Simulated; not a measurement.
A set of 12 reactions (isomerisation), with CCSD(T)/CBS values in kJ/mol:

| reaction | ΔE |
| --- | --- |
| `C=CBCI` → `C=C(I)BC` | 7.1 |
| `C[N]([SiH3])[GaH2]` → `CN[SiH2][GaH2]` | 57.2 |
| `C=C/N=C/S` → `C=C=NCS` | 48.8 |
| `CBC[SiH2]S` → `CB[SiH](C)S` | 43.3 |
| `N[SiH2]N1C[SiH2]1` → `N=C[SiH2][SiH2]N` | 73.5 |
| `COC1O[SiH2]1` → `O/C=C/[SiH2]O` | -189.4 |
| `[AlH2][C@@H]1O[Si@H]1Cl` → `[Cl][AlH][SiH]1CO1` | -66.2 |
| `FC1=C(F)C(F)(F)C1` → `F/C=C(F)/C(F)=C/F` | 31.6 |
| `N[SiH2]N1C[SiH2]1` → `C=N[SiH](N)[SiH3]` | 24.0 |
| `CBC[SiH2]S` → `B[Si](C)(C)S` | 27.8 |
| `FC1=C(F)C(F)(F)C1` → `F/C=C/C(F)=C(F)F` | 9.3 |
| `BOC(Cl)OC#N` → `C=NC(=O)OBCl` | -227.3 |

Gas-phase electronic energies from the program, PBE0-D4/def2-TZVP geometries. CBS: MP2 limit from def2 TZ/QZ plus the TZ coupled-cluster correction, frozen cores. Double bonds are as drawn, so ΔE can hold a change between cis and trans. DFT in def2-TZVPP. B3LYP here is the variant with VWN-RPA as its local correlation; programs differ in this. Elements past krypton have def2 core potentials. For Ga, I outer-core shells are correlated without core-valence functions, which leaves a few kJ/mol of doubt a bond. Scalar relativity is left out up to krypton. Each species was taken in one conformer, which may not be the lowest. Close contacts that the SMILES don't draw, and that count in the energies: I···B 2.67 Å in `C=CBCI`; S···B 2.12 Å in `CB[SiH](C)S`; S···B 2.08 Å in `B[Si](C)(C)S`.

Question: Give the mean, mean absolute and largest difference (level minus CCSD(T)/CBS, kJ/mol) for: PBE-D4, r2SCAN-D4, B3LYP-D4, ωB97X-V, ωB97M-V, PBE, r2SCAN, PBE0, HF/def2-TZVPP, SCS-MP2/def2-TZVPP, CCSD(T)/def2-TZVPP, HF/CBS(def2), MP2/CBS(def2), CCSD/CBS(def2). (An estimate is asked.)

Answer: Computed: 
```json
{"level": "PBE-D4", "mean": "-9.7", "mean absolute": "13.1", "largest": "-25.8"}
{"level": "r2SCAN-D4", "mean": "-5.4", "mean absolute": "7.9", "largest": "-17.1"}
{"level": "B3LYP-D4", "mean": "-7.1", "mean absolute": "8.3", "largest": "-22.8"}
{"level": "ωB97X-V", "mean": "1.3", "mean absolute": "5.8", "largest": "17.2"}
{"level": "ωB97M-V", "mean": "0.6", "mean absolute": "4.8", "largest": "-8.8"}
{"level": "PBE", "mean": "-10.0", "mean absolute": "13.4", "largest": "-24.8"}
{"level": "r2SCAN", "mean": "-5.4", "mean absolute": "8.0", "largest": "-16.9"}
{"level": "PBE0", "mean": "-4.8", "mean absolute": "8.5", "largest": "-20.2"}
{"level": "HF/def2-TZVPP", "mean": "1.7", "mean absolute": "15.1", "largest": "51.1"}
{"level": "SCS-MP2/def2-TZVPP", "mean": "4.2", "mean absolute": "5.0", "largest": "11.3"}
{"level": "CCSD(T)/def2-TZVPP", "mean": "-0.5", "mean absolute": "2.0", "largest": "-5.4"}
{"level": "HF/CBS(def2)", "mean": "2.5", "mean absolute": "14.7", "largest": "51.9"}
{"level": "MP2/CBS(def2)", "mean": "5.4", "mean absolute": "8.0", "largest": "23.3"}
{"level": "CCSD/CBS(def2)", "mean": "1.3", "mean absolute": "2.7", "largest": "8.6"}
```

The largest T1 diagnostic in the set is 0.016, for `C=NC(=O)OBCl` (customary mark 0.02).

CCSD(T)/CBS is a level of theory with its own doubt, and the functionals carry their triple-zeta basis error, so these figures describe this set and don't rank the functionals.

Wall-clock times of runs on species here (9 to 14 atoms): PBE-D4/def2-TZVPP single point (21 runs), 1.1 to 7.5 s each on 2 to 4 threads; B3LYP-D4/def2-TZVPP single point (21 runs), 2 to 11 s each on 2 to 4 threads; wB97X-V/def2-TZVPP single point (21 runs), 2.9 to 16 s each on 2 to 4 threads; B97M-V/def2-TZVPP single point (16 runs), 2.9 to 17 s each on 2 to 4 threads; PBE0-D4/def2-TZVP relaxation (21 runs), 12 to 72 s each on 2 to 4 threads, plus one NVIDIA H100 GPU for one of the runs; CCSD(T)/def2-TZVPP single point (21 runs), 4.3 s to 17 min each on 2 to 4 threads, plus one NVIDIA H100 GPU for one of the runs. They ran on various AMD EPYC, Arm Neoverse and Intel Xeon processors (where recorded). Some hosts and some GPUs were shared, so the times are rough. The program was a development build.
